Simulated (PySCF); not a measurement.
Match the calculated data to a structure.

All candidates are C3H6FNSi.

- UV, first state: lowest singlet excitation: 3.96 eV (313 nm, f = 0.000) [TDDFT PBE0/def2-SVPD]
- Polarisability: 69.4 au [PBE0/def2-SVPD]
- 1H NMR: chemical shifts (computed TMS as zero) by class: 8.89 (1 H), 8.73 (1 H), 6.66 (1 H), 6.44 (1 H), 6.15 (1 H), 5.49 (1 H) ppm [GIAO PBE0/pcSseg-1]
- NMR, other nuclei: isotropic shieldings of nuclei other than C and H, by class: -164 (1 N), 352 (1 F), 373 (1 Si) ppm [GIAO PBE0/pcSseg-1]
- Dipole: 2.76 D [PBE0/def2-SVPD]
- XPS: Si2p3/2 107.7, C1s 290.2, C1s 290.6, C1s 292.4, N1s 404.6, F1s 691.9, Si1s 1847.7 eV [ΔSCF SCAN, pcX-2 on the ionised atom, pcseg-1 elsewhere, spin-free X2C, 2p3/2 from a spin–orbit splitting computed afterwards within the 2p shell]
- Rotational structure: rotational constants A, B, C: 4.934, 1.913, 1.494 GHz [GFN2-xTB]
- 13C NMR: chemical shifts (computed TMS as zero) by class: 172.9 (1 C), 145.6 (1 C), 142.3 (1 C) ppm [GIAO PBE0/pcSseg-1]

Gas-phase values; electronic properties from PySCF, density fitting. Levels stand in brackets. The structure is a single GFN2-xTB conformer in the gas phase; no vibrational or solvent corrections. GFN2-xTB frequencies show an imaginary mode (27i cm⁻¹), so this geometry is no minimum at that level. NMR classes are plain means over equivalent atoms (diastereotopic ones count apart unless rotation or inversion swaps them), as if these changed places fast.

Task: Which candidate is it?
A. `N#C[SiH2]CCF`
B. `C=C[Si@@H](F)N=C`
C. `[H]/N=C\C(=C)[SiH2]F`

Result: B. It is `C=C[Si@@H](F)N=C`. Numbering: `[CH2:1]=[CH:2][Si@@H:3]([F:4])[N:5]=[CH2:6]`. Its formula, C3H6FNSi, gives 2 degrees of unsaturation: 0 rings and 2 π bonds in the structure found. 3 carbons fall into 3 classes; from least to most shielded: C=N carbon [C6] (172.9 ppm), terminal =CH2 carbon [C1] (145.6 ppm), alkene CH carbon [C2] (142.3 ppm). Hydrogen classes from least to most shielded: 1 H on a C=N carbon, C6 (8.89 ppm), 1 H on a C=N carbon, C6 (8.73 ppm), 1 H on a terminal =CH2 carbon, C1 (6.66 ppm), 1 H on a terminal =CH2 carbon, C1 (6.44 ppm), 1 H on an alkene CH carbon, C2 (6.15 ppm), 1 H on a fluorine-bound silicon, Si3 (5.49 ppm). The other shieldings belong to: -164 ppm, C=N nitrogen [N5]; 352 ppm, silicon-bound fluorine [F4]; 373 ppm, fluorine-bound silicon [Si3]. The core levels belong to: Si2p3/2 107.7 eV, fluorine-bound silicon [Si3]; C1s 290.2 eV, alkene CH carbon [C2]; C1s 290.6 eV, terminal =CH2 carbon [C1]; C1s 292.4 eV, C=N carbon [C6]; N1s 404.6 eV, C=N nitrogen [N5]; F1s 691.9 eV, silicon-bound fluorine [F4]; Si1s 1847.7 eV, fluorine-bound silicon [Si3]. The hole state at 292.4 eV has ⟨S²⟩ = 0.84 against 0.75, so that value is less sure. S1 is mainly HOMO→LUMO (weight 0.99); the largest Löwdin shares of the orbital it empties are 0.57 on the C=N nitrogen, 0.17 on the C=N carbon, 0.09 on the fluorine-bound silicon and 0.07 on a hydrogen on a C=N carbon, of the orbital it fills 0.42 on the C=N carbon, 0.34 on the C=N nitrogen and 0.06 on each of 2 atoms of one kind (hydrogen on a C=N carbon). The optimised geometry has point group C1 and is an asymmetric top.

The others, at the same levels:
- `N#C[SiH2]CCF` fails: its computed 13C shifts are 123.3 (1 C), 82.8 (1 C), 17.5 (1 C) ppm, 1H shifts are 5.15 (2 H), 4.52 (2 H), 1.26 (2 H) ppm and rotational constant A is 4.272 GHz (against 4.934 GHz).
- `[H]/N=C\C(=C)[SiH2]F` fails: its computed 13C shifts are 175.4 (1 C), 152.5 (1 C), 147.9 (1 C) ppm, 1H shifts are 11.28 (1 H), 8.18 (1 H), 6.45 (1 H), 6.39 (1 H), 5.36 (2 H) ppm and lowest singlet excitation is 4.30 eV (288 nm, f = 0.003) (against 3.96 eV).

Each candidate is one conformer, not necessarily the lowest. Dipoles, sizes and rotational constants follow the conformer. The torsions of the flexible species, by atom-mapped SMILES:
- `[CH2:1]=[CH:2][Si@@H:3]([F:4])[N:5]=[CH2:6]`: C1–C2–Si3–F4 40°, C2–Si3–N5–C6 113°
- `[N:1]#[C:2][SiH2:3][CH2:4][CH2:5][F:6]`: C2–Si3–C4–C5 -62°, Si3–C4–C5–F6 -58°
- `[H]/[N:4]=[CH:3]\[C:2](=[CH2:1])[SiH2:5][F:6]`: C1–C2–C3–N4 -174°, C1–C2–Si5–F6 119°

Cost: 7 timed runs behind this (inputs of 12 atoms) needed 24 s to 1.9 min of wall time each (median 34 s), on one thread of Arm Neoverse N1. For example: PBE0/pcSseg-1 NMR shielding (3 runs), 24 to 31 s each; TDDFT PBE0/def2-SVPD (2 runs), 34 to 36 s each. Each time covers all that its run computed. The hosts were shared with other jobs.
